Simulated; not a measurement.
Task: The mean radii <r> (bohr) of the occupied orbitals of an atom or ion are listed with their occupations. Calculated with a radial shooting solver on a logarithmic mesh with Libxc functionals: scalar-relativistic Kohn-Sham, r2SCAN, spin-unpolarised, spherical densities, finite nucleus; meta-GGA in the generalised Kohn-Sham scheme; Fermi nuclear charge, rms radius of each element as measured or else 0.836 A^(1/3) + 0.57 fm.

| orbital | occ. | <r> |
|---|---|---|
| 1s | 2 | 0.01322 |
| 2s | 2 | 0.05548 |
| 2p | 6 | 0.05200 |
| 3s | 2 | 0.1431 |
| 3p | 6 | 0.1478 |
| 3d | 10 | 0.1347 |
| 4s | 2 | 0.3089 |
| 4p | 6 | 0.3332 |
| 4d | 10 | 0.3452 |
| 4f | 14 | 0.3389 |
| 5s | 2 | 0.6336 |
| 5p | 6 | 0.7047 |
| 5d | 10 | 0.7936 |

Name the element and its charge.

Result: Z = 94, plutonium, charge +16: Pu16+ in [Xe] 4f14 5d10. The 1s radius gives Z: for a bare nucleus <r> = (2 gamma + 1)/(2Z) with gamma = sqrt(1 - (Z/c)^2), 0.01306 bohr for Z = 94, and screening makes it slightly larger (0.01322 here). The occupations add up to 78, and the charge is Z minus that.

Time and hardware: the calculation behind this took 0.11 s (wall time) on one thread (processor not recorded).
